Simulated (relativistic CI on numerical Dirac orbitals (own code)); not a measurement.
# Sensitivity of the levels of Hs70+ to α and to the nuclear radius

Method of calculation: Dirac-Coulomb-Breit CI, orbitals from a KLI potential per configuration, derivatives by finite differences, unscaled Slater integrals, QED left out (own radial code, finite nucleus).

Configurations in the expansion (outside the closed core [Ar] 3d10): 4s2 4p6 4d2, 4s2 4p6 4d 4f, 4s2 4p5 4d3, 4s 4p6 4d2 4f, 4s2 4p6 4f 5s, 4s2 4p6 4f2, 4s 4p6 4f3, 4p6 4d4, 4p5 4d5. Double excitations out of closed p, d and f shells are left out; levels of such configurations are missing from the list, as are those of other unlisted configurations, and high levels can miss mixing partners.

With x = (α/α₀)² − 1 an excitation energy changes as ω = ω₀ + qx; K = 2q/ω₀ is the relative enhancement. Terms are leading LS components, so labels can repeat. The field-shift factor is F = δν/δ⟨r²⟩ for the transition from the lowest level.

Lowest level 4s2 4p6 4d2 3F_2.

```tsv
Level	ω₀ (cm⁻¹)	q (cm⁻¹)	K	F (GHz/fm²)
4s2 4p6 4d2 3P_0	126408	10840	0.172	4.8
4s2 4p6 4d2 3F_3	1067789	1.142e+06	2.14	244
4s2 4p6 4d2 3P_2	1122611	1.142e+06	2.04	247
4s2 4p6 4d2 3P_1	1145947	1.147e+06	2	249
4s2 4p6 4d2 1G_4	1147878	1.142e+06	1.99	249
4s2 4p6 4d2 3F_4	2179784	2.284e+06	2.1	491
4s2 4p6 4d2 1D_2	2224869	2.288e+06	2.06	494
4s2 4p6 4d2 1S_0	2345485	2.289e+06	1.95	495
4s2 4p5 4d3 3D°_2	2358082	236800	0.201	274
4s2 4p5 4d3 3P°_1	2402382	252100	0.21	284
4s2 4p5 4d3 3P°_0	2408139	236100	0.196	286
4s2 4p5 4d3 3F°_3	2424286	234500	0.193	271
4s2 4p5 4d3 5F°_3	3360612	1.371e+06	0.816	511
4s2 4p5 4d3 5S°_2	3398123	1.373e+06	0.808	513
4s2 4p5 4d3 5G°_4	3400452	1.371e+06	0.807	509
4s2 4p5 4d3 5D°_2	3436211	1.382e+06	0.805	526
4s2 4p5 4d3 5D°_1	3437883	1.374e+06	0.799	523
4s2 4p5 4d3 3G°_5	3451693	1.369e+06	0.793	509
4s2 4p5 4d3 5D°_0	3453957	1.375e+06	0.796	523
4s2 4p5 4d3 3H°_6	3455570	1.361e+06	0.788	503
4s2 4p5 4d3 3F°_4	3456690	1.368e+06	0.791	524
4s2 4p5 4d3 3G°_3	3457873	1.373e+06	0.794	523
4s2 4p5 4d3 3G°_4	3503231	1.369e+06	0.782	519
```

At this charge energies of transitions that change n are usually good to better than 1 %, and those within a shell (Δn = 0) to a few per cent.
